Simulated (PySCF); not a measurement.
# The 5-electron isoelectronic series, spin-free X2C

All values are computed (PySCF 2.14, energy differences of UHF-based or UKS calculations, no spin-orbit coupling). Each ion has its own even-tempered basis scaled to its charge (17s10p5d5f for the first); frozen: nothing. Ionisation energies in eV.

```
  ion      configuration      UHF  MP2 (all electrons)  NIST (with spin-orbit, Breit and QED)
Ti¹⁷⁺  [He] 2s2 2p1 (2P)   1217.5               1217.2                       1220.3 ± 0.5 (s)
Se²⁹⁺  [He] 2s2 2p1 (2P)   3274.3               3273.6                       3301.8 ± 2.1 (s)
Kr³¹⁺  [He] 2s2 2p1 (2P)   3715.9               3715.1                         3752 ± 2.5 (s)
 W⁶⁹⁺  [He] 2s2 2p1 (2P)  17824.3              17824.1                          18872 ± 3 (s)
Ac⁸⁴⁺  [He] 2s2 2p1 (2P)  26707.9              26708.1                        29160 ± 200 (t)
Th⁸⁵⁺  [He] 2s2 2p1 (2P)  27375.9              27376.1                        29970 ± 220 (t)
Cf⁹³⁺  [He] 2s2 2p1 (2P)  33087.2              33087.6                        37100 ± 400 (t)
```

Each ion has its own basis, which adds noise of up to about 0.1 % along the series.

NIST values marked (s) are semi-empirical, (t) theoretical. Open shells are high-spin determinants of the terms that Hund's rules give.

MP2 underrates the 2s², 2p² near-degeneracy of four-electron ions.

Spin-orbit coupling of the open shells is absent from the calculated values and included in NIST's; it grows fast with Z.
